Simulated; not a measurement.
C₄H₁₃N₂Si, charge +1, singlet, geometry from GFN2-xTB (a state made from the parent by changing its charge). Base run: HF/STO-3G.

Input for the program:
Input:
```yaml
crystal:
  periodic: [false, false, false]
  atoms:
    - {symbol: C, position_ang: [1.61334050, -1.27671137, 0.79868427]}
    - {symbol: N, position_ang: [1.47161817, -0.05566807, 0.01608865]}
    - {symbol: C, position_ang: [2.71427400, 0.32250311, -0.64415659]}
    - {symbol: Si, position_ang: [0.04592144, 0.80795579, -0.19279041]}
    - {symbol: N, position_ang: [-1.46903040, 0.10119801, -0.02695278]}
    - {symbol: C, position_ang: [-1.76083414, -1.31833640, -0.17946683]}
    - {symbol: C, position_ang: [-2.64667289, 0.86689119, 0.36034922]}
    - {symbol: H, position_ang: [0.70457595, -1.49434475, 1.35229669]}
    - {symbol: H, position_ang: [1.85157919, -2.12169857, 0.15053243]}
    - {symbol: H, position_ang: [2.43191909, -1.15227728, 1.50896601]}
    - {symbol: H, position_ang: [3.01117216, -0.45500019, -1.34997237]}
    - {symbol: H, position_ang: [2.60504527, 1.25889054, -1.18484993]}
    - {symbol: H, position_ang: [3.50655244, 0.43519622, 0.09668697]}
    - {symbol: H, position_ang: [0.12543545, 2.20694935, -0.52661132]}
    - {symbol: H, position_ang: [-2.57925454, -1.43998717, -0.89041271]}
    - {symbol: H, position_ang: [-0.89510681, -1.85791296, -0.55239757]}
    - {symbol: H, position_ang: [-2.07163929, -1.75010541, 0.77333825]}
    - {symbol: H, position_ang: [-2.42387508, 1.92867249, 0.42424943]}
    - {symbol: H, position_ang: [-3.00706896, 0.52719303, 1.33274607]}
    - {symbol: H, position_ang: [-3.44099423, 0.71825488, -0.37191775]}
basis:
  gaussian:
    orbitals: STO-3G
hamiltonian:
  xc: hf
total_charge: 1
```

The base run was repeated with changes; each row names its change, and settings that it needs were set with it.

| change | basis functions | E (Eh) |
|---|---|---|
| base | 52 | -550.15945 |
| basis = 6-31G | 93 | -556.47592 |
| basis = 3-21G | 93 | -553.66124 |
| basis = pcseg-0 | 93 | -555.52020 |
| basis = 6-31+G* | 163 | -556.64759 |
| basis = cc-pVDZ | 167 | … |
| basis = pcseg-1 | 167 | … |
| basis = cc-pV(D+d)Z | 172 | -556.68524 |
| basis = 6-31G** | 174 | -556.66362 |
| basis = 6-311G** | 213 | -556.73492 |
| basis = def2-SVPD | … | … |
| basis = 6-311+G(2d,p) | 275 | -556.74966 |
| basis = aug-cc-pVDZ | … | … |

**Question.** What belongs in the gaps?

**Answer.** 
- basis = cc-pVDZ, E (Eh): -556.67270
- basis = pcseg-1, E (Eh): -556.56687
- basis = def2-SVPD, basis functions: 248
- basis = def2-SVPD, E (Eh): -556.39383
- basis = aug-cc-pVDZ, basis functions: 282
- basis = aug-cc-pVDZ, E (Eh): -556.68639

Totals compare only among sets that treat the same electrons; sets with core potentials leave the core out.
